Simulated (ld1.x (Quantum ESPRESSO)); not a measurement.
**Pseudopotential generation for Li: PAW, Wu–Cohen, scalar-relativistic.**

The input file (ld1.x (Quantum ESPRESSO) 7.5):

```
&input
   title='Li', zed=3., rel=1, dft='WC', iswitch=3,
   config='[He] 2s0 2p0',
   nld=2, rlderiv=5.20, eminld=-6.0, emaxld=5.0, deld=0.02
 /
 &inputp
   pseudotype=3, lpaw=.true., tm=.true., lloc=-1, rcloc=3.90,
   nlcc=.false.,
   which_augfun='BESSEL', rmatch_augfun=1.30,
   file_pseudopw='Li.UPF', file_wfcaegen='ae.wfc', file_wfcncgen='nc.wfc', file_beta='beta', file_chi='chi', file_wfcusgen='us.wfc'
 /
4
1S  1  0   2.00   0.00  1.30  1.35  0.0
2S  2  0   0.00   0.00  1.30  1.35  0.0
2P  2  1   0.00   0.00  3.75  4.80  0.0
2P  2  1   0.00   4.85  3.75  4.80  0.0
 &test
   configts(1)='1s2 2s0 2p0'
 /
```

Command:

```bash
ld1.x < Li.in > Li.out
```

Output (shortened: banner, matrices, multipoles, cross overlaps and the repeated all-electron block are left out):

```
Program LD1 v.7.5
     --------------------------- All-electron run ----------------------------

     Li
     scalar relativistic calculation

     atomic number is  3.00
     dft =WC   lsd =0 sic =0 latt =0  beta=0.20 tr2=1.0E-14
     Exchange-correlation= WC
                           (   1   4  11   4   0   0   0)
     mesh =1017 r(mesh) =  99.62247 a.u. xmin = -7.00 dx = 0.01250
     1 Ry =  13.60569312 eV, c = 137.03599908

     n l     nl                  e(Ry)          e(Ha)          e(eV)
     1 0     1S 1( 2.00)        -4.4204        -2.2102       -60.1428
     2 0     2S 1( 0.00)        -0.4952        -0.2476        -6.7377
     2 1     2P 1( 0.00)        -0.3449        -0.1725        -4.6927

     final scf error:  8.7E-15 reached in  20 iterations

     Etot =     -14.448022 Ry,      -7.224011 Ha,    -196.575360 eV

     Ekin =      14.367647 Ry,       7.183824 Ha,     195.481800 eV
     Encl =     -32.112793 Ry,     -16.056397 Ha,    -436.916808 eV
     Eh   =       6.546570 Ry,       3.273285 Ha,      89.070620 eV
     Exc  =      -3.249447 Ry,      -1.624723 Ha,     -44.210972 eV

     normalization and overlap integrals

     s(1S/1S) =  1.000000  <r> =   0.5797  <r2> =    0.4606  r(max) =   0.3638
     s(2S/2S) =  1.000000  <r> =   3.2118  <r2> =   12.2930  r(max) =   2.5571
     s(2P/2P) =  1.000000  <r> =   3.4807  <r2> =   15.0590  r(max) =   2.5571

     ------------------------ End of All-electron run ------------------------

     --------------------- Generating PAW atomic setup --------------------

      Generating local potential from pseudized AE potential:
      Matching radius rcloc =   3.9000

      Local pseudo, rcloc= 3.863 Estimated cut-off energy=     4.15 Ry

      Computing core charge for PAW:
      Integrated core pseudo-charge :   0.00
      Wfc-us  1S rcutus= 1.352  Estimated cut-off energy=    28.75 Ry
      Wfc-us  2S rcutus= 1.352  Estimated cut-off energy=    63.03 Ry
      Wfc-us  2P rcutus= 4.837  Estimated cut-off energy=     3.43 Ry
      Wfc-us  2P rcutus= 4.837  Estimated cut-off energy=     7.27 Ry

     Required augmentation: BESSEL   radius:    1.300000
     Suggested rho cutoff for augmentation:  32.14 Ry

     Estimated PAW energy =  -14.448017 Ryd

     ------------------- End of pseudopotential generation -------------------

     Computing logarithmic derivative in   5.18182
     Computing logarithmic derivative in   5.18182
     Computing the partial wave expansion
     R is outside the sphere for l=    0 j= 0.00
     R is outside the sphere for l=    0 j= 0.00
     R is outside the sphere for l=    1 j= 0.00
     R is outside the sphere for l=    1 j= 0.00

     ---------------------- Testing the pseudopotential ----------------------

     Li
     scalar relativistic calculation

     atomic number is  3.00   valence charge is  3.00
     dft = SLA  PW   WCX  PBC   lsd =0 sic =0 latt =0  beta=0.20 tr2=1.0E-14
     mesh =1017 r(mesh) =  99.62247 xmin = -7.00 dx = 0.01250

     n l     nl             e AE (Ry)        e PS (Ry)    De AE-PS (Ry)
     1 0     1S   1( 2.00)       -4.42042       -4.42042       -0.00000
     2 0     2S   1( 0.00)       -0.49521       -0.49521        0.00000
     2 1     2P   1( 0.00)       -0.34490       -0.34490        0.00000

     eps = 3.5E-16  iter =  1

     Etot =     -14.448022 Ry,      -7.224011 Ha,    -196.575360 eV
     Etotps =   -14.448017 Ry,      -7.224008 Ha,    -196.575282 eV

     Ekin =      14.367665 Ry,       7.183832 Ha,     195.482034 eV
     Encl =     -32.112805 Ry,     -16.056402 Ha,    -436.916964 eV
     Ehrt =       6.546570 Ry,       3.273285 Ha,      89.070620 eV
     Ecxc =      -3.249447 Ry,      -1.624723 Ha,     -44.210972 eV

     ---------------------- End of pseudopotential test ----------------------
```

The ghost test of this file was not conclusive. Its overlap operator is not positive definite in a basis up to 400 Ry (lowest eigenvalue p -0.73), so the file is unfit for use: the generalised eigenproblem breaks down once the basis is large enough, and its test numbers describe a broken file.

Generation and configuration tests took about 0.46 s on one core of a shared server CPU.
